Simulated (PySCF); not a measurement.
A series of related molecules.

All values: PBE0/pcSseg-1 (PySCF) at GFN2-xTB geometries, gas phase, one conformer each.

**Question.** Rank by the highest IAO charge on any atom, highest value first.
A. `C#CC1=CC=NN1C1CC1`
B. `C1C(n2nccc2C=O)C1`
C. `O=Cc1cc([SiH3])nn1C1CC1`
D. `FC(F)(F)c1ccnn1C1CC1`
E. `N#Cc1ccnn1C1CC1`

**Answer.** D (+0.799 e), C (+0.618 e), B (+0.234 e), A (+0.207 e), E (+0.179 e).

**Question.** Rank by the highest Hirshfeld charge on any atom, lowest value first.
A. `O=Cc1ccnn1C1CC1`
B. `CSC1=CC=NN1C1CC1`
C. `FC(F)(F)c1ccnn1C1CC1`
D. `C#CC1=CC=NN1C1CC1`
E. `N#Cc1ccnn1C1CC1`
F. `O=Cc1cc([SiH3])nn1C1CC1`

**Answer.** B (+0.059 e), E (+0.074 e), D (+0.096 e), A (+0.113 e), C (+0.259 e), F (+0.317 e).

**Question.** Rank by dipole moment, highest first.
A. `[CH3:1][c:2]1[cH:3][cH:4][n:5][n:6]1[CH:7]1[CH2:8][CH2:9]1` with N5–N6–C7–C8 53°
B. `[Cl:1][c:2]1[cH:3][cH:4][n:5][n:6]1[CH:7]1[CH2:8][CH2:9]1` with N5–N6–C7–C8 35°
C. `[CH2:1]=[CH:2][c:3]1[cH:4][cH:5][n:6][n:7]1[CH:8]1[CH2:9][CH2:10]1` with C1–C2–C3–C4 1°, N6–N7–C8–C9 -26°
D. `[CH3:1][O:2][c:3]1[cH:4][cH:5][n:6][n:7]1[CH:8]1[CH2:9][CH2:10]1` with C1–O2–C3–C4 1°, N6–N7–C8–C9 -33°
E. `[CH:1]#[C:2][c:3]1[cH:4][cH:5][n:6][n:7]1[CH:8]1[CH2:9][CH2:10]1` with N6–N7–C8–C9 35°
F. `[CH3:1][S:2][c:3]1[cH:4][cH:5][n:6][n:7]1[CH:8]1[CH2:9][CH2:10]1` with C1–S2–C3–C4 2°, N6–N7–C8–C9 36°

**Answer.** D (2.82 D), A (2.54 D), F (2.21 D), C (2.01 D), E (1.63 D), B (0.94 D).

All values together:

```csv
SMILES,change,formula,μ (D),HOMO (eV),LUMO (eV),lowest IAO charge (e),highest IAO charge (e),lowest Hirshfeld charge (e),highest Hirshfeld charge (e)
O=Cc1ccnn1C1CC1,parent,C7H8N2O,1.44,-7.28,-1.84,-0.411 (O),+0.234 (C),-0.221 (O),+0.113 (C)
C=Cc1ccnn1C1CC1,CHO replaced by vinyl,C8H10N2,2.01,-6.41,-0.90,-0.308 (C),+0.176 (H),-0.137 (N),+0.057 (H)
C#Cc1ccnn1C1CC1,CHO replaced by ethynyl,C8H8N2,1.63,-6.84,-0.66,-0.294 (C),+0.207 (H),-0.121 (N),+0.096 (H)
O=Cc1cc([SiH3])nn1C1CC1,H replaced by SiH3,C7H10N2OSi,1.08,-7.27,-1.89,-0.410 (O),+0.618 (Si),-0.220 (O),+0.317 (Si)
CSc1ccnn1C1CC1,CHO replaced by SCH3,C7H10N2S,2.21,-6.09,0.52,-0.499 (C),+0.174 (H),-0.135 (N),+0.059 (H)
c1cc(C2CC2)n(C2CC2)n1,CHO replaced by cPr,C9H12N2,2.61,-6.58,0.53,-0.303 (C),+0.178 (H),-0.140 (N),+0.055 (H)
FC(F)(F)c1ccnn1C1CC1,CHO replaced by CF3,C7H7F3N2,1.03,-7.36,-0.46,-0.294 (C),+0.799 (C),-0.112 (N),+0.259 (C)
CCc1ccnn1C1CC1,CHO replaced by C2H5,C8H12N2,2.50,-6.71,0.56,-0.413 (C),+0.178 (H),-0.138 (N),+0.055 (H)
COc1ccnn1C1CC1,CHO replaced by OCH3,C7H10N2O,2.82,-6.34,0.89,-0.331 (O),+0.247 (C),-0.143 (N),+0.101 (C)
N#Cc1ccnn1C1CC1,CHO replaced by CN,C7H7N3,2.53,-7.52,-1.23,-0.291 (C),+0.179 (H),-0.207 (N),+0.074 (C)
Cc1ccnn1C1CC1,CHO replaced by CH3,C7H10N2,2.54,-6.70,0.63,-0.435 (C),+0.176 (H),-0.139 (N),+0.056 (H)
Clc1ccnn1C1CC1,CHO replaced by Cl,C6H7ClN2,0.94,-7.06,0.22,-0.294 (C),+0.172 (H),-0.126 (N),+0.061 (H)
```

Conformers: `[O:1]=[CH:2][c:3]1[cH:4][cH:5][n:6][n:7]1[CH:8]1[CH2:9][CH2:10]1` with O1–C2–C3–C4 180°, N6–N7–C8–C9 -34°; `[CH2:1]=[CH:2][c:3]1[cH:4][cH:5][n:6][n:7]1[CH:8]1[CH2:9][CH2:10]1` with C1–C2–C3–C4 1°, N6–N7–C8–C9 -26°; `[CH:1]#[C:2][c:3]1[cH:4][cH:5][n:6][n:7]1[CH:8]1[CH2:9][CH2:10]1` with N6–N7–C8–C9 35°; `[O:1]=[CH:2][c:3]1[cH:4][c:5]([SiH3:6])[n:7][n:8]1[CH:9]1[CH2:10][CH2:11]1` with O1–C2–C3–C4 180°, N7–N8–C9–C10 35°; `[CH3:1][S:2][c:3]1[cH:4][cH:5][n:6][n:7]1[CH:8]1[CH2:9][CH2:10]1` with C1–S2–C3–C4 2°, N6–N7–C8–C9 36°; `[cH:1]1[cH:2][c:3]([CH:4]2[CH2:5][CH2:6]2)[n:7]([CH:8]2[CH2:9][CH2:10]2)[n:11]1` with C2–C3–C4–C5 76°, C3–N7–C8–C9 -107°; `[F:1][C:2]([F:3])([F:4])[c:5]1[cH:6][cH:7][n:8][n:9]1[CH:10]1[CH2:11][CH2:12]1` with N8–N9–C10–C11 -52°; `[CH3:1][CH2:2][c:3]1[cH:4][cH:5][n:6][n:7]1[CH:8]1[CH2:9][CH2:10]1` with C1–C2–C3–C4 -94°, N6–N7–C8–C9 13°; `[CH3:1][O:2][c:3]1[cH:4][cH:5][n:6][n:7]1[CH:8]1[CH2:9][CH2:10]1` with C1–O2–C3–C4 1°, N6–N7–C8–C9 -33°; `[N:1]#[C:2][c:3]1[cH:4][cH:5][n:6][n:7]1[CH:8]1[CH2:9][CH2:10]1` with N6–N7–C8–C9 34°; `[CH3:1][c:2]1[cH:3][cH:4][n:5][n:6]1[CH:7]1[CH2:8][CH2:9]1` with N5–N6–C7–C8 53°; `[Cl:1][c:2]1[cH:3][cH:4][n:5][n:6]1[CH:7]1[CH2:8][CH2:9]1` with N5–N6–C7–C8 35°.

**Question.** Give the shifts from the parent, `O=Cc1ccnn1C1CC1`.

**Answer.** 
```json
{"SMILES": "C=Cc1ccnn1C1CC1", "change in μ (D)": "+0.57", "change in HOMO (eV)": "+0.87", "change in LUMO (eV)": "+0.94"}
{"SMILES": "C#Cc1ccnn1C1CC1", "change in μ (D)": "+0.19", "change in HOMO (eV)": "+0.44", "change in LUMO (eV)": "+1.18"}
{"SMILES": "O=Cc1cc([SiH3])nn1C1CC1", "change in μ (D)": "-0.36", "change in HOMO (eV)": "+0.01", "change in LUMO (eV)": "-0.05"}
{"SMILES": "CSc1ccnn1C1CC1", "change in μ (D)": "+0.77", "change in HOMO (eV)": "+1.19", "change in LUMO (eV)": "+2.36"}
{"SMILES": "c1cc(C2CC2)n(C2CC2)n1", "change in μ (D)": "+1.17", "change in HOMO (eV)": "+0.70", "change in LUMO (eV)": "+2.37"}
{"SMILES": "FC(F)(F)c1ccnn1C1CC1", "change in μ (D)": "-0.41", "change in HOMO (eV)": "-0.08", "change in LUMO (eV)": "+1.38"}
{"SMILES": "CCc1ccnn1C1CC1", "change in μ (D)": "+1.06", "change in HOMO (eV)": "+0.57", "change in LUMO (eV)": "+2.40"}
{"SMILES": "COc1ccnn1C1CC1", "change in μ (D)": "+1.38", "change in HOMO (eV)": "+0.94", "change in LUMO (eV)": "+2.73"}
{"SMILES": "N#Cc1ccnn1C1CC1", "change in μ (D)": "+1.09", "change in HOMO (eV)": "-0.24", "change in LUMO (eV)": "+0.61"}
{"SMILES": "Cc1ccnn1C1CC1", "change in μ (D)": "+1.10", "change in HOMO (eV)": "+0.58", "change in LUMO (eV)": "+2.47"}
{"SMILES": "Clc1ccnn1C1CC1", "change in μ (D)": "-0.50", "change in HOMO (eV)": "+0.22", "change in LUMO (eV)": "+2.06"}
```

Cost: 12 timed runs behind this (PBE0/pcSseg-1 NMR shielding; inputs of 16 to 23 atoms) took 32 s to 1.8 min of wall time each (median 54 s), on one thread of various Arm Neoverse and Intel Xeon processors (where recorded). Some hosts were shared, so the times are rough.
